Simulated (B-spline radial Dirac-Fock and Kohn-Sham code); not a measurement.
# Cm⁴⁺: photoemission with 4280 eV photons

System: curium as Cm⁴⁺ in the configuration 1s2 2s2 2p6 3s2 3p6 3d10 4s2 4p6 4d10 4f14 5s2 5p6 5d10 5f6 6s2 6p6.

Model: Dirac-Hartree-Slater photoionisation with all multipoles and Dirac-Fock thresholds. Program: a radial B-spline solver. The asymmetry parameter β is from the dipole term alone. Kinetic energies are from the vacuum level. Open shells are spread statistically over j, without multiplet splitting.

| subshell | electrons | binding (eV) | kinetic (eV) | σ (kb) | β |
| --- | --- | --- | --- | --- | --- |
| M5 (3d5/2) | 6 | 4065.2 | 214.8 | ? | ? |
| N1 (4s) | 2 | 1744.6 | 2535.4 | 7.12 | 1.68 |
| N2 (4p1/2) | 2 | 1562.0 | 2718.0 | 8.88 | 1.60 |
| N3 (4p3/2) | 4 | 1266.5 | 3013.5 | 23.4 | 1.56 |
| N4 (4d3/2) | 4 | 977.3 | 3302.7 | 26.3 | 1.33 |
| N5 (4d5/2) | 6 | 923.8 | 3356.2 | 35.9 | 1.37 |
| N6 (4f5/2) | 6 | 541.3 | 3738.7 | 14.4 | 1.07 |
| N7 (4f7/2) | 8 | 527.3 | 3752.7 | 17.7 | 1.04 |
| O1 (5s) | 2 | 442.1 | 3837.9 | 2.12 | 1.71 |
| O2 (5p1/2) | 2 | 366.8 | 3913.2 | 2.48 | 1.70 |
| O3 (5p3/2) | 4 | 294.2 | 3985.8 | 5.90 | 1.65 |
| O4 (5d3/2) | 4 | 180.9 | 4099.1 | 5.28 | 1.42 |
| O5 (5d5/2) | 6 | 169.9 | 4110.1 | 7.10 | 1.41 |
| O6 (5f5/2) | 2.57 | 52.16 | 4227.8 | 0.727 | 1.08 |
| O7 (5f7/2) | 3.43 | 50.71 | 4229.3 | 0.882 | 1.05 |
| P1 (6s) | 2 | 104.3 | 4175.7 | 0.475 | 1.72 |
| P2 (6p1/2) | 2 | 78.95 | 4201.0 | 0.484 | 1.72 |
| P3 (6p3/2) | 4 | 65.26 | 4214.7 | 1.07 | 1.67 |

Task: What are σ and β for M5 (3d5/2)?

Result: σ = 211 kb, the largest of all subshells and 57 % of the total, and β = 0.52.

Run: 6.5 s of CPU time on 1 thread of Intel(R) Xeon(R) Platinum 8375C CPU @ 2.90GHz (shared host), peak memory 0.52 GiB.

Values without a named source are computed, but for edge energies of neutral atoms, which are taken from tables.
